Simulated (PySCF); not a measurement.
Job file and geometry (Å, from GFN2-xTB) of an NMR shielding run on `[SiH2]([Se]CC(C)(F)F)F`, C$_{3}$H$_{7}$F$_{3}$SeSi, GIAO PBE0/pcSseg-1 NMR shielding, non-relativistic, gas phase in PySCF; density fitting, a coarse starting grid and PySCF grid level 2 are the driver's defaults:

```
$ OMP_NUM_THREADS=1 python probes_run.py task.json out

{"job": {"kind": "nmr", "xc": "PBE0", "basis": "pcSseg-1"}, "charge": 0, "multiplicity": 1}
C     -2.257196    -0.564908     0.287973
C     -0.808641    -0.285970    -0.071032
F     -0.605688    -0.546323    -1.393116
F     -0.001809    -1.192195     0.575663
C     -0.347494     1.119118     0.269858
Se     1.322558     1.644679    -0.649674
Si     2.634425    -0.112613    -0.045240
F      4.113321     0.406130    -0.388463
H     -2.480950    -1.608646     0.078682
H     -2.906671     0.067555    -0.310033
H     -2.417741    -0.366253     1.343476
H     -1.100302     1.841956    -0.044739
H     -0.198663     1.192379     1.347708
H      2.437260    -1.279376    -0.880663
H      2.613178    -0.307543     1.393585
```

Q: What does the program print?

A: 
```
coarse grid: 62488 points
cycle   1  E = -3107.9229720487  dE = -1.835e-01  |g| = 1.078e+00  |ddm| = 3.551e+00
cycle   2  E = -3107.7886903582  dE =  1.343e-01  |g| = 1.356e+00  |ddm| = 1.394e+00
cycle   3  E = -3108.0550614001  dE = -2.664e-01  |g| = 2.022e-01  |ddm| = 9.361e-01
cycle   4  E = -3108.0603739432  dE = -5.313e-03  |g| = 5.439e-02  |ddm| = 1.438e-01
cycle   5  E = -3108.0608511442  dE = -4.772e-04  |g| = 1.421e-02  |ddm| = 5.303e-02
cycle   6  E = -3108.0609046818  dE = -5.354e-05  |g| = 3.080e-03  |ddm| = 1.710e-02
cycle   7  E = -3108.0609068917  dE = -2.210e-06  |g| = 1.042e-03  |ddm| = 3.328e-03
final grid: 131040 points
cycle   8  E = -3108.0608791785  dE =  3.218e-08  |g| = 1.275e-03  |ddm| = 2.019e-03
cycle   9  E = -3108.0608789526  dE =  2.260e-07  |g| = 1.698e-03  |ddm| = 1.988e-03
cycle  10  E = -3108.0608794824  dE = -5.298e-07  |g| = 1.352e-04  |ddm| = 1.160e-03
cycle  11  E = -3108.0608794864  dE = -4.007e-09  |g| = 1.446e-05  |ddm| = 1.242e-04
cycle  12  E = -3108.0608794864  dE = -1.137e-11  |g| = 4.480e-06  |ddm| = 1.157e-05
converged SCF energy = -3108.0608794864

GIAO shielding tensors (ppm)
atom      isotropic    diamagn.    paramagn.     s11        s22        s33       span
  0 C      160.277     248.731     -88.454    142.754    148.548    189.530     46.775
  1 C       61.074     240.020    -178.946     44.049     58.894     80.278     36.230
  2 F      274.638     477.310    -202.672    187.880    307.727    328.307    140.427
  3 F      281.758     478.068    -196.310    177.400    321.419    346.454    169.053
  4 C      147.910     251.939    -104.028    119.162    146.954    177.615     58.454
  5 Se    1992.155    3000.277   -1008.121   1689.843   1782.692   2503.932    814.089
  6 Si     334.583     875.561    -540.978    296.689    326.613    380.446     83.757
  7 F      375.816     462.170     -86.354    350.681    364.179    412.588     61.907
  8 H       29.612      28.299       1.313     25.462     27.231     36.142     10.680
  9 H       30.253      28.833       1.420     26.118     28.321     36.321     10.204
 10 H       30.208      29.133       1.075     26.233     28.443     35.949      9.716
 11 H       29.076      31.184      -2.109     22.265     28.787     36.175     13.910
 12 H       28.611      31.602      -2.992     22.051     28.403     35.377     13.326
 13 H       25.746      29.118      -3.371     20.844     25.729     30.666      9.822
 14 H       25.846      29.222      -3.376     21.584     24.894     31.059      9.475
```

Relativistic effects, spin–orbit coupling among them, are left out; they matter for Se and for the light atoms bonded to it.

Size and cost of the density-fitted run: 202 basis functions, 49 s wall time on 1 thread of an Arm Neoverse V1, shared host; peak memory 1 GiB.
